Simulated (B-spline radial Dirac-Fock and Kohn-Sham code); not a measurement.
## K emission of No⁵⁺

System: the No⁵⁺ ion, configuration 1s2 2s2 2p6 3s2 3p6 3d10 4s2 4p6 4d10 4f14 5s2 5p6 5d10 5f11 6s2 6p6.

Level of theory: a relativistic independent-particle model: LDA orbitals of the hole state, radiative multipoles to third order, Auger rates from the Coulomb interaction with a continuum orbital, Dirac-Fock energies; a radial B-spline solver.

```
 line  multipole  energy (eV)  width (meV)  share (%)
 K-L1         M1     119967.9          351      0.257
  Kα2         E1     120942.9        41900       30.6
  Kα1         E1     127348.3        63500       46.4
 K-M1         M1     141513.6          114     0.0830
  Kβ3         E1     141959.1         7340       5.37
  Kβ1         E1     143485.8        14900       10.9
Kβ5''         E2     144167.4          325      0.238
 Kβ5'         E2     144452.9          347      0.253
 K-N1         M1     147094.8         34.5     0.0252
Kβ2''         E1     147302.9         1890       1.38
 Kβ2'         E1     147724.5         4060       2.97
 K-N4         E2     148049.4          103     0.0754
 K-N5         E2     148123.4          111     0.0810
 K-O2         E1     148793.7          502      0.367
 K-O3         E1     148903.2         1080      0.787
 K-O4         E2     149034.8         24.9     0.0182
 K-O5         E2     149051.3         26.5     0.0194
 K-P2         E1     149170.8         98.5     0.0720
 K-P3         E1     149192.0          199      0.145
```

The listed lines hold 100.0 % of the radiative rate. The radiative width is 137 eV in the length form and 140 eV in the velocity form; the two differ because the transition energies are not eigenvalue differences of the potential that gave the orbitals. Kα2/Kα1 is 0.660 and Kβ/Kα is 0.296.

Values without a named source are computed, but for edge energies of neutral atoms, which are taken from tables.
